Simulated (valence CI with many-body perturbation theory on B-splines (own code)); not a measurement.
# E1 transitions of Ds¹⁰⁴⁺

Computed by valence CI with perturbative core correlation (CI+MBPT): four valence electrons over a frozen Dirac-Fock core [He], radial functions for each j: 11 s, 11 p, 10 d, 8 f, 5 g, 2 h, with the one-electron correlation potential Σ1, the two-electron term Σ2, the three-electron term Σ3, Breit, model QED; selected CI, second order for the rest, scaled by the run's own slope (own B-spline code, finite nucleus).

No measured spectrum was set against this ion. As an estimate, large intervals hold to a few tenths of a per cent, small ones and those within an open d or f shell to about a per cent. Among the levels kept, up to 1600 cm⁻¹ of a level comes from second order outside the variational space, and about a tenth of that is noise between levels of different J, which matters for small intervals.

Lines 201 to 250 of 600 in falling wavelength, among levels below 42650 eV, chosen from the strongest by gf and those to the six lowest levels. Wavelengths and rates use the calculated energies. Electric multipoles are in the length gauge, E1 and E2 with the static RPA response of the core. Weak lines are less certain than strong ones. Lines between different terms over intervals too small for the method are left out, as are lines whose strength nearly cancels. The highest levels of a list are the least certain.

Levels are named by their leading jj configuration (3d3/2^4 stands for four electrons in 3d with j = 3/2), which in mixed levels can hold well under half, so a name can repeat and another be missing.

| λ vac (nm) | Upper | Lower | A (s⁻¹) | S (a.u.) with core polarisation | S without |
| --- | --- | --- | --- | --- | --- |
| 0.3974 | (2s 2p1/2^2 3p3/2) J=1 | (2s 2p1/2^2 3s) J=0 | 7.39e+13 | 6.87e-03 | 6.87e-03 |
| 0.3968 | (2s 2p1/2^2 3d3/2) J=1 | (2s 2p1/2^2 3p1/2) J=0 | 5.55e+13 | 5.13e-03 | 5.13e-03 |
| 0.3966 | (2s^2 2p3/2 3d3/2) J=2 | (2s^2 2p3/2 3p1/2) J=1 | 3.99e+13 | 6.15e-03 | 6.15e-03 |
| 0.3963 | (2s^2 2p3/2 3d3/2) J=2 | (2s^2 2p3/2 3p1/2) J=2 | 3.96e+13 | 6.09e-03 | 6.09e-03 |
| 0.3957 | (2s 2p1/2^2 3d3/2) J=1 | (2s 2p1/2^2 3p1/2) J=1 | 2.83e+13 | 2.60e-03 | 2.60e-03 |
| 0.3955 | (2s 2p1/2^2 3d3/2) J=2 | (2s 2p1/2^2 3p1/2) J=1 | 8.32e+13 | 1.27e-02 | 1.27e-02 |
| 0.3951 | (2s^2 2p3/2 3d3/2) J=3 | (2s^2 2p3/2 3p1/2) J=2 | 8.10e+13 | 1.72e-02 | 1.73e-02 |
| 0.3941 | (2s^2 2p3/2 3d3/2) J=1 | (2s^2 2p3/2 3p1/2) J=1 | 6.68e+13 | 6.05e-03 | 6.05e-03 |
| 0.3937 | (2s^2 2p3/2 3d3/2) J=1 | (2s^2 2p3/2 3p1/2) J=2 | 1.38e+13 | 1.25e-03 | 1.25e-03 |
| 0.3937 | (2s^2 2p1/2 3d3/2) J=2 | (2s^2 2p1/2 3p1/2) J=1 | 8.41e+13 | 1.27e-02 | 1.27e-02 |
| 0.3931 | (2s^2 2p3/2 3p3/2) J=1 | (2s^2 2p3/2 3s) J=1 | 9.68e+13 | 8.71e-03 | 8.71e-03 |
| 0.3920 | (2s^2 2p3/2 3d3/2) J=0 | (2s^2 2p3/2 3p1/2) J=1 | 8.17e+13 | 2.43e-03 | 2.43e-03 |
| 0.3913 | (2s^2 2p3/2 3p3/2) J=3 | (2s^2 2p3/2 3s) J=2 | 1.18e+14 | 2.45e-02 | 2.45e-02 |
| 0.3910 | (2s^2 2p3/2 3p3/2) J=1 | (2s^2 2p3/2 3s) J=2 | 2.00e+13 | 1.77e-03 | 1.77e-03 |
| 0.3903 | (2s^2 2p1/2 3d3/2) J=1 | (2s^2 2p1/2 3p1/2) J=1 | 2.95e+13 | 2.60e-03 | 2.60e-03 |
| 0.3891 | (2s^2 2p1/2 3p3/2) J=2 | (2s^2 2p1/2 3s) J=1 | 1.21e+14 | 1.75e-02 | 1.75e-02 |
| 0.3887 | (2s^2 2p1/2 3p3/2) J=1 | (2s^2 2p1/2 3s) J=1 | 4.09e+13 | 3.56e-03 | 3.56e-03 |
| 0.3887 | (2s 2p1/2^2 3p3/2) J=2 | (2s 2p1/2^2 3s) J=1 | 1.21e+14 | 1.75e-02 | 1.75e-02 |
| 0.3885 | (2s^2 2p1/2 3p3/2) J=1 | (2s^2 2p1/2 3s) J=0 | 8.12e+13 | 7.05e-03 | 7.05e-03 |
| 0.3867 | (2s 2p1/2^2 3p3/2) J=1 | (2s 2p1/2^2 3s) J=1 | 4.16e+13 | 3.56e-03 | 3.56e-03 |
| 0.3867 | (2s^2 2p3/2 3p3/2) J=2 | (2s^2 2p3/2 3s) J=1 | 6.22e+13 | 8.87e-03 | 8.87e-03 |
| 0.3846 | (2s^2 2p3/2 3p3/2) J=2 | (2s^2 2p3/2 3s) J=2 | 6.22e+13 | 8.73e-03 | 8.73e-03 |
| 0.3807 | (2s^2 2p3/2 3p3/2) J=0 | (2s^2 2p3/2 3s) J=1 | 1.30e+14 | 3.53e-03 | 3.53e-03 |
| 0.3637 | (2s^2 2p1/2 3d5/2) J=2 | (2s 2p1/2^2 3s) J=1 | 5.35e+11 | 6.36e-05 | 6.36e-05 |
| 0.3577 | (2s 2p1/2^2 3p3/2) J=1 | (2s^2 2p1/2 3p1/2) J=0 | 3.30e+12 | 2.24e-04 | 2.24e-04 |
| 0.1928 | (2s^2 2p1/2 4p1/2) J=1 | (2s^2 2p1/2 3d3/2) J=1 | 3.44e+13 | 3.65e-04 | 3.65e-04 |
| 0.1921 | (2s 2p1/2^2 4p1/2) J=0 | (2s 2p1/2^2 3d3/2) J=1 | 2.02e+14 | 7.06e-04 | 7.06e-04 |
| 0.1921 | (2s 2p1/2^2 4p1/2) J=1 | (2s 2p1/2^2 3d3/2) J=2 | 1.66e+14 | 1.75e-03 | 1.75e-03 |
| 0.1921 | (2s 2p1/2^2 4p1/2) J=1 | (2s 2p1/2^2 3d3/2) J=1 | 3.37e+13 | 3.54e-04 | 3.54e-04 |
| 0.1920 | (2s^2 2p1/2 4p1/2) J=1 | (2s^2 2p1/2 3d3/2) J=2 | 1.68e+14 | 1.76e-03 | 1.76e-03 |
| 0.1918 | (2s^2 2p1/2 4p1/2) J=0 | (2s^2 2p1/2 3d3/2) J=1 | 1.96e+14 | 6.83e-04 | 6.83e-04 |
| 0.1912 | (2s 2p1/2^2 4s) J=1 | (2s 2p1/2^2 3p3/2) J=1 | 8.73e+13 | 9.04e-04 | 9.04e-04 |
| 0.1907 | (2s 2p1/2^2 4s) J=1 | (2s 2p1/2^2 3p3/2) J=2 | 4.36e+14 | 4.48e-03 | 4.48e-03 |
| 0.1907 | (2s^2 2p1/2 4s) J=0 | (2s^2 2p1/2 3p3/2) J=1 | 5.28e+14 | 1.80e-03 | 1.80e-03 |
| 0.1906 | (2s^2 2p1/2 4s) J=1 | (2s^2 2p1/2 3p3/2) J=1 | 8.76e+13 | 8.98e-04 | 8.98e-04 |
| 0.1905 | (2s 2p1/2^2 4s) J=0 | (2s 2p1/2^2 3p3/2) J=1 | 5.25e+14 | 1.79e-03 | 1.79e-03 |
| 0.1905 | (2s^2 2p1/2 4s) J=1 | (2s^2 2p1/2 3p3/2) J=2 | 4.41e+14 | 4.51e-03 | 4.51e-03 |
| 0.1785 | (2p1/2^2 2p3/2 3s) J=1 | (2s 2p1/2^2 3d5/2) J=2 | 4.45e+12 | 3.75e-05 | 3.75e-05 |
| 0.1757 | (2s 2p1/2^2 4p3/2) J=2 | (2s 2p1/2^2 3d5/2) J=2 | 4.70e+12 | 6.29e-05 | 6.29e-05 |
| 0.1754 | (2s 2p1/2^2 4p3/2) J=1 | (2s 2p1/2^2 3d5/2) J=2 | 6.83e+13 | 5.46e-04 | 5.46e-04 |
| 0.1752 | (2s^2 2p1/2 4p3/2) J=1 | (2s^2 2p1/2 3d5/2) J=2 | 7.22e+13 | 5.75e-04 | 5.75e-04 |
| 0.1752 | (2s^2 2p1/2 4p3/2) J=2 | (2s^2 2p1/2 3d5/2) J=2 | 4.75e+12 | 6.31e-05 | 6.31e-05 |
| 0.1752 | (2s^2 2p1/2 4p3/2) J=2 | (2s^2 2p1/2 3d5/2) J=3 | 6.67e+13 | 8.85e-04 | 8.85e-04 |
| 0.1751 | (2s 2p1/2^2 4p3/2) J=2 | (2s 2p1/2^2 3d5/2) J=3 | 6.61e+13 | 8.75e-04 | 8.75e-04 |
| 0.1680 | (2s 2p1/2^2 4f5/2) J=3 | (2s 2p1/2^2 3d5/2) J=2 | 8.67e+12 | 1.42e-04 | 1.42e-04 |
| 0.1679 | (2s 2p1/2^2 4f5/2) J=2 | (2s 2p1/2^2 3d5/2) J=2 | 9.54e+13 | 1.11e-03 | 1.11e-03 |
| 0.1675 | (2s^2 2p1/2 4f5/2) J=3 | (2s^2 2p1/2 3d5/2) J=2 | 4.91e+12 | 7.97e-05 | 7.97e-05 |
| 0.1675 | (2s^2 2p1/2 4f5/2) J=3 | (2s^2 2p1/2 3d5/2) J=3 | 1.02e+14 | 1.66e-03 | 1.66e-03 |
| 0.1674 | (2s^2 2p1/2 4f5/2) J=2 | (2s^2 2p1/2 3d5/2) J=2 | 1.00e+14 | 1.16e-03 | 1.16e-03 |
| 0.1674 | (2s^2 2p1/2 4f5/2) J=2 | (2s^2 2p1/2 3d5/2) J=3 | 7.18e+12 | 8.32e-05 | 8.32e-05 |

Cost: the calculation behind this took 2 min on one thread of Arm Neoverse V2. The host was shared with other jobs.
